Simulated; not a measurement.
The same atomization along the group O, S, Se.

Program: an electronic-structure code. Geometries: PBE0-D4/def2-TZVP. ΔE: electronic, gas phase. CCSD(T)/CBS is the MP2 limit (def2-TZVPP, def2-QZVPP) plus CCSD(T) − MP2 in def2-TZVPP, frozen cores. Small cases extrapolate CCSD(T) itself. DFT in def2-TZVPP. Open shells (•) are unrestricted, without spin–orbit coupling. Spin–orbit coupling would lower the free atoms: a little for C, O, S; clearly for Se. For Se outer-core shells are correlated without core-valence functions, so the limit isn't a true one: a few kJ/mol of doubt a bond, and 10 to 20 or more in all where bonds break to atoms. Scalar relativity is left out up to krypton.

| reaction | CCSD(T)/CBS(def2) (kJ/mol) |
| --- | --- |
| `C#COC` → 3 C• + 4 H• + O• | 3271 |
| `C#CSC` → 3 C• + 4 H• + S• | 3168 |
| `C#C[Se]C` → 3 C• + 4 H• + Se• | ? |

**Question.** Fill in the missing values. (Estimate.)

**Answer.** The calculation gave: `C#C[Se]C` → 3 C• + 4 H• + Se•: +3100.1 kJ/mol.

Largest T1 diagnostic: 0.012, for `C#COC`.

Extrapolated directly: `C#COC` → 3 C• + 4 H• + O•.

For atomizations the MP2-based limit and the directly extrapolated one differ by several kJ/mol either way, and by 10 to 25 for some Ge, Se and Sn compounds, so smaller differences from it don't rank the levels.

Wall times of runs on species here (8 atoms): PBE0-D4/def2-TZVPP single point (3 runs), 2.4 to 3.8 s each; PBE0-D4/def2-TZVP vibrational analysis (2 runs), 93 s to 2.3 min each. They ran on 2 threads of Arm Neoverse V1 (where recorded). Some hosts were shared with other jobs. The program was a development build.
